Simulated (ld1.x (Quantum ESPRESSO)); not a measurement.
Cutoff test, neptunium (Np), TM

```json
{
  "Element": "Np (Z = 93)",
  "Generator": "ld1.x (Quantum ESPRESSO) 7.5",
  "Type": "norm-conserving Troullier–Martins (Kleinman–Bylander form)",
  "Functional": "PBEsol",
  "Relativity": "scalar-relativistic",
  "Frozen core": "[Xe] 4f14 5d10",
  "Valence charge": "15",
  "Reference configuration": "5f4 6s2 6p6 6d1 7s1.75 7p0.25",
  "Partial waves": "6s (bound): rc 2.20 bohr; 6d (bound): rc 4.10 bohr; 5f (bound): rc 1.80 bohr; 6p (bound): rc 2.30 bohr",
  "Local potential": "the p channel",
  "Core correction": "none"
}
```

Occupied shells without a wave of their own: 7p, 7s. They enter only through the test configuration that unscreens the potential.

The pseudo-atom Hamiltonian at the reference potential is diagonalised in spherical Bessel functions j_l(qr) that vanish at 20 bohr, with q² up to the cutoff. All-electron valence levels (Ry): 6s -3.7039, 7s -0.3363, 6d -0.1896, 5f -0.3428, 6p -1.7927, 7p -0.0957.

Q: How do the lowest levels (Ry) of each channel move with the cutoff, and are there ghosts?

A:

| cutoff (Ry) | s #1 | s #2 | d #1 | f #1 | f #2 | p #1 | p #2 | Σ f·Δε (mRy) |
| --- | --- | --- | --- | --- | --- | --- | --- | --- |
| 8 | -3.5911 | -0.3966 | -0.1865 | 0.0843 | 0.1937 | -1.7675 | -0.0964 | 2103.4 |
| 12 | -3.6638 | -0.3980 | -0.1896 | 0.0843 | 0.1931 | -1.7721 | -0.0980 | 1924.6 |
| 18 | -3.6968 | -0.4036 | -0.1896 | 0.0842 | 0.1925 | -1.7874 | -0.0986 | 1756.3 |
| 25 | -3.6977 | -0.4045 | -0.1896 | 0.0842 | 0.1916 | -1.7919 | -0.0991 | 1725.6 |
| 35 | -3.7029 | -0.4048 | -0.1896 | 0.0839 | 0.1850 | -1.7923 | -0.0992 | 1711.2 |
| 40 | -3.7037 | -0.4049 | -0.1896 | 0.0832 | 0.1634 | -1.7925 | -0.0992 | 1705.6 |
| 50 | -3.7037 | -0.4050 | -0.1896 | -0.1054 | 0.0852 | -1.7927 | -0.0992 | 949.9 |
| 60 | -3.7039 | -0.4050 | -0.1896 | -0.2565 | 0.0849 | -1.7927 | -0.0992 | 345.3 |
| 80 | -3.7039 | -0.4050 | -0.1896 | -0.3382 | 0.0848 | -1.7927 | -0.0992 | 18.5 |
| 100 | -3.7039 | -0.4050 | -0.1896 | -0.3426 | 0.0848 | -1.7927 | -0.0992 | 0.6 |
| 120 | -3.7039 | -0.4050 | -0.1896 | -0.3427 | 0.0848 | -1.7927 | -0.0992 | 0.4 |
| 400 | -3.7039 | -0.4050 | -0.1896 | -0.3428 | 0.0848 | -1.7927 | -0.0992 | 0.0 |

Result: no extra level below or beside the all-electron valence levels (s, d, f, p tested); 10 mRy is reached at 90 Ry and 1 mRy at 100 Ry.

The potential misses its own reference levels by up to 0.9 eV. 1 of 7 tests not solved or not reliable.

Run time: the calculation behind this took 9.8 s on one thread (processor not recorded).
